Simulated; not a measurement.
Db III, configuration 1s(up 1, down 0) 2s2 2p6 3s2 3p6 3d10 4s2 4p6 4d10 4f14 5s2 5p6 5d10 5f14 6s2 6p6 6d2 7s2 (not the ground configuration). Method: scalar-relativistic Kohn-Sham, PBE, spin-polarised, spherical densities, point nucleus; open shells are filled with parallel spins first (spin-orbit coupling, left out, can overturn this in heavy ions); computed with a radial shooting solver on a logarithmic mesh with Libxc functionals.

Normalised radial functions P(r) = r R(r), r in bohr:

r            6d up
0.0007603   0.0000
0.001039    0.0000
0.001419    0.0000
0.001939    0.0001
0.002627    0.0002
0.003589    0.0005
0.004904    0.0011
0.006699    0.0024
0.009152    0.0053
0.0124      0.0110
0.01695     0.0224
0.02315     0.0435
0.03163     0.0782
0.04321     0.1254
0.05856     0.1686
0.08        0.1713
0.1093      0.0825
0.1493     -0.0961
0.2023     -0.2364
0.2764     -0.1585
0.3777      0.1484
0.5159      0.3653
0.7048      0.1782
0.9553     -0.2880
1.305      -0.6910
1.783      -0.7856
2.436      -0.6024
3.327      -0.3185
4.51       -0.1121
6.161      -0.0216
8.417      -0.0019

6d up: eigenvalue -22.024 eV, 3 radial nodes at r = 0.128, 0.329, 0.799 bohr, <r> = 2.01 bohr, 90 % of the charge inside 3.01 bohr.

Time and hardware: the run behind this took 0.5 s (wall time) on one thread (processor not recorded).
